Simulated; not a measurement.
Reaction (isomerisation): `OC/C=C/[SiH3]` → `C[Si]1(C)CO1`

Isolated molecules relaxed with PBE0-D4/def2-TZVP; ΔE leaves out vibrations. CCSD(T)/CBS is the MP2 limit (def2-TZVPP, def2-QZVPP) plus CCSD(T) − MP2 in def2-TZVPP, frozen cores. Functionals use def2-TZVPP. B3LYP here is the variant with VWN-RPA as its local correlation; programs differ in this. Each species was taken in one conformer, which may not be the lowest.

`OC/C=C/[SiH3]`:

```xyz
13

O     0.222   -1.522   -2.356
C    -0.169   -1.608   -1.000
C     0.318   -0.444   -0.201
C    -0.455    0.341    0.549
Si    0.195    1.778    1.530
H    -0.124   -0.698   -2.711
H     0.281   -2.533   -0.626
H    -1.258   -1.705   -0.897
H     1.388   -0.252   -0.278
H    -1.521    0.113    0.586
H    -0.477    3.042    1.122
H    -0.059    1.586    2.984
H     1.658    1.901    1.298
```

`C[Si]1(C)CO1`:

```xyz
13

C     1.291   -1.215   -0.225
Si   -0.033    0.081   -0.132
C    -0.068    1.000    1.479
C    -1.448    0.076   -1.253
O    -0.298    0.977   -1.507
H     1.166   -1.962    0.563
H     2.280   -0.765   -0.101
H     1.262   -1.721   -1.191
H    -0.233    0.317    2.317
H    -0.864    1.746    1.476
H     0.883    1.512    1.651
H    -2.365    0.623   -1.041
H    -1.572   -0.670   -2.036
```

CCSD(T)/CBS gives -132.8 kJ/mol.

(1) Another level gave -125.9 kJ/mol. Which?
A. B3LYP/def2-TZVPP
B. HF/def2-TZVPP
C. revPBE-D4/def2-TZVPP
D. r2SCAN-D4/def2-TZVPP

Largest T1 diagnostic among the species: 0.012.

Results:

(1) A. B3LYP -125.9, r2SCAN-D4 -150.0, revPBE-D4 -137.3, HF/def2-TZVPP -98.3 kJ/mol.

At CCSD(T), def2-SVP lies +46.5 kJ/mol from the extrapolated value and def2-TZVPP +3.8 kJ/mol. In def2-TZVPP, CCSD(T) changes the Hartree–Fock value by −30.7 kJ/mol (the triples alone add −1.9 kJ/mol) and MP2 changes it by −45.4 kJ/mol. Leaving LDA and LC-ωPBE aside and taking each functional with its dispersion term where it has one, the values, not all of them listed here, spread over 24.5 kJ/mol, from r2SCAN-D4 to BLYP-D4. LDA lies −6.9 kJ/mol from PBE without D4.

CCSD(T)/CBS has its own doubt, a few kJ/mol and more with outer-core shells, so smaller differences from it don't rank the levels.

Wall times of runs on species here (13 atoms): BLYP-D4/def2-TZVPP single point (2 runs), 2.3 to 3.6 s each; PBE-D4/def2-TZVPP single point (2 runs), 2.8 to 4.5 s each; PBE0-D4/def2-TZVPP single point (2 runs), 3.1 to 5.5 s each; CCSD(T)/def2-SVP single point (2 runs), 7 to 11 s each; PBE0-D4/def2-TZVP relaxation (2 runs), 35 to 59 s each; CCSD(T)/def2-TZVPP single point (2 runs), 3.7 to 5.8 min each. They ran on 4 threads of Arm Neoverse N1 or Arm Neoverse V1. The hosts were shared, and the program was a development build.
